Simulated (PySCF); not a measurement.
A series of related molecules.

All values: PBE0/pcSseg-1 (PySCF) at GFN2-xTB geometries, gas phase, one conformer each.

Question: Rank by LUMO energy, highest first.
A. `CCO[Si@H](O)[SiH2][SiH2]C#N`
B. `CCO[Si@H](O)[SiH2][SiH2]S`
C. `C#C[SiH2][SiH2][Si@@H](O)OCC`
D. `CCO[Si@H](O)[SiH2][SiH2]N`
E. `CCO[Si@@H](O)[SiH2][SiH2]C`

Answer: D (-0.26 eV), E (-0.44 eV), C (-0.57 eV), B (-0.78 eV), A (-1.08 eV).

Question: Rank by HOMO energy, lowest first.
A. `CCO[Si@H](O)[SiH2][SiH2]S`
B. `CCO[Si@H](O)[SiH2][SiH2]N`
C. `CCO[Si@H](O)[SiH2][SiH2]Cl`
D. `CCO[Si@H](O)[SiH2][SiH2]O`
E. `C#C[SiH2][SiH2][Si@@H](O)OCC`

Answer: C (-7.93 eV), D (-7.68 eV), E (-7.55 eV), A (-7.37 eV), B (-7.12 eV).

Question: Rank by the highest IAO charge on any atom, highest value first.
A. `CCO[Si@H](O)[SiH2][SiH2]S`
B. `CCO[Si@H](O)[SiH2][SiH2]P`
C. `CCO[Si@H](O)[SiH2][SiH2]C#N`

Answer: A (+1.125 e), C (+1.102 e), B (+1.078 e).

All values together:

```tsv
SMILES	change	formula	μ (D)	HOMO (eV)	LUMO (eV)	lowest IAO charge (e)	highest IAO charge (e)	lowest Hirshfeld charge (e)	highest Hirshfeld charge (e)
CCO[Si@@H](O)[SiH2][SiH3]	parent	C2H12O2Si3	1.95	-7.60	-0.37	-0.799 (O)	+1.107 (Si)	-0.314 (O)	+0.375 (Si)
CCO[Si@H](O)[SiH2][SiH2]S	H on Si replaced by SH	C2H12O2SSi3	1.27	-7.37	-0.78	-0.812 (O)	+1.125 (Si)	-0.317 (O)	+0.380 (Si)
CCO[Si@H](O)[SiH2][SiH2]Cl	H on Si replaced by Cl	C2H11ClO2Si3	1.53	-7.93	-1.03	-0.789 (O)	+1.090 (Si)	-0.310 (O)	+0.377 (Si)
CCO[Si@@H](O)[SiH2][SiH2]C	H on Si replaced by CH3	C3H14O2Si3	1.88	-7.57	-0.44	-0.799 (O)	+1.112 (Si)	-0.300 (O)	+0.382 (Si)
CCO[Si@H](O)[SiH2][SiH2]F	H on Si replaced by F	C2H11FO2Si3	0.86	-7.82	-0.99	-0.808 (O)	+1.126 (Si)	-0.311 (O)	+0.388 (Si)
CCO[Si@H](O)[SiH2][SiH2]N	H on Si replaced by NH2	C2H13NO2Si3	1.27	-7.12	-0.26	-0.841 (N)	+1.074 (Si)	-0.324 (N)	+0.372 (Si)
CCO[Si@H](O)[SiH2][SiH2]C#N	H on Si replaced by CN	C3H11NO2Si3	2.65	-7.99	-1.08	-0.790 (O)	+1.102 (Si)	-0.307 (O)	+0.384 (Si)
CCO[Si@H](O)[SiH2][SiH2]P	H on Si replaced by PH2	C2H13O2PSi3	2.63	-7.26	-0.53	-0.784 (O)	+1.078 (Si)	-0.308 (O)	+0.376 (Si)
C#C[SiH2][SiH2][Si@@H](O)OCC	H on Si replaced by ethynyl	C4H12O2Si3	2.05	-7.55	-0.57	-0.798 (O)	+1.118 (Si)	-0.310 (O)	+0.382 (Si)
CCO[Si@H](O)[SiH2][SiH2]O	H on Si replaced by OH	C2H12O3Si3	3.61	-7.68	-0.79	-0.807 (O)	+1.103 (Si)	-0.324 (O)	+0.388 (Si)
```

Conformers: `[CH3:1][CH2:2][O:3][Si@@H:4]([OH:5])[SiH2:6][SiH3:7]` with C1–C2–O3–Si4 -56°, C2–O3–Si4–O5 -164°, O3–Si4–O5–H -36°, O3–Si4–Si6–Si7 -161°; `[CH3:1][CH2:2][O:3][Si@H:4]([OH:5])[SiH2:6][SiH2:7][SH:8]` with C1–C2–O3–Si4 170°, C2–O3–Si4–O5 -51°, O3–Si4–O5–H -165°, O3–Si4–Si6–Si7 130°, Si4–Si6–Si7–S8 30°; `[CH3:1][CH2:2][O:3][Si@H:4]([OH:5])[SiH2:6][SiH2:7][Cl:8]` with C1–C2–O3–Si4 -67°, C2–O3–Si4–O5 -48°, O3–Si4–O5–H -69°, O3–Si4–Si6–Si7 79°, Si4–Si6–Si7–Cl8 24°; `[CH3:1][CH2:2][O:3][Si@@H:4]([OH:5])[SiH2:6][SiH2:7][CH3:8]` with C1–C2–O3–Si4 170°, C2–O3–Si4–O5 -175°, O3–Si4–O5–H -39°, O3–Si4–Si6–Si7 -122°, Si4–Si6–Si7–C8 42°; `[CH3:1][CH2:2][O:3][Si@H:4]([OH:5])[SiH2:6][SiH2:7][F:8]` with C1–C2–O3–Si4 168°, C2–O3–Si4–O5 -51°, O3–Si4–O5–H -166°, O3–Si4–Si6–Si7 134°, Si4–Si6–Si7–F8 20°; `[CH3:1][CH2:2][O:3][Si@H:4]([OH:5])[SiH2:6][SiH2:7][NH2:8]` with C1–C2–O3–Si4 143°, C2–O3–Si4–O5 -52°, O3–Si4–O5–H -68°, O3–Si4–Si6–Si7 5°, Si4–Si6–Si7–N8 176°; `[CH3:1][CH2:2][O:3][Si@H:4]([OH:5])[SiH2:6][SiH2:7][C:8]#[N:9]` with C1–C2–O3–Si4 131°, C2–O3–Si4–O5 -44°, O3–Si4–O5–H -47°, O3–Si4–Si6–Si7 55°, Si4–Si6–Si7–C8 26°; `[CH3:1][CH2:2][O:3][Si@H:4]([OH:5])[SiH2:6][SiH2:7][PH2:8]` with C1–C2–O3–Si4 -89°, C2–O3–Si4–O5 -60°, O3–Si4–O5–H -61°, O3–Si4–Si6–Si7 -21°, Si4–Si6–Si7–P8 -143°; `[CH:1]#[C:2][SiH2:3][SiH2:4][Si@@H:5]([OH:6])[O:7][CH2:8][CH3:9]` with C2–Si3–Si4–Si5 106°, Si3–Si4–Si5–O6 33°, Si4–Si5–O6–H 157°, Si4–Si5–O7–C8 57°, Si5–O7–C8–C9 -146°; `[CH3:1][CH2:2][O:3][Si@H:4]([OH:5])[SiH2:6][SiH2:7][OH:8]` with C1–C2–O3–Si4 -172°, C2–O3–Si4–O5 174°, O3–Si4–O5–H 37°, O3–Si4–Si6–Si7 125°, Si4–Si6–Si7–O8 10°.

Q: Give the shifts from the parent, `CCO[Si@@H](O)[SiH2][SiH3]`.

A: 
```
                      SMILES  change in μ (D)  change in HOMO (eV)  change in LUMO (eV)
   CCO[Si@H](O)[SiH2][SiH2]S            -0.68                +0.23                -0.41
  CCO[Si@H](O)[SiH2][SiH2]Cl            -0.42                -0.33                -0.66
  CCO[Si@@H](O)[SiH2][SiH2]C            -0.07                +0.03                -0.07
   CCO[Si@H](O)[SiH2][SiH2]F            -1.09                -0.22                -0.62
   CCO[Si@H](O)[SiH2][SiH2]N            -0.68                +0.48                +0.11
 CCO[Si@H](O)[SiH2][SiH2]C#N            +0.70                -0.39                -0.71
   CCO[Si@H](O)[SiH2][SiH2]P            +0.68                +0.34                -0.16
C#C[SiH2][SiH2][Si@@H](O)OCC            +0.10                +0.05                -0.20
   CCO[Si@H](O)[SiH2][SiH2]O            +1.66                -0.08                -0.42
```

Cost: 10 timed runs behind this (PBE0/pcSseg-1 NMR shielding; inputs of 19 to 22 atoms) took 38 s to 1.9 min of wall time each (median 80 s), on one thread of various Arm Neoverse and Intel Xeon processors. The hosts were shared, so the times are rough.
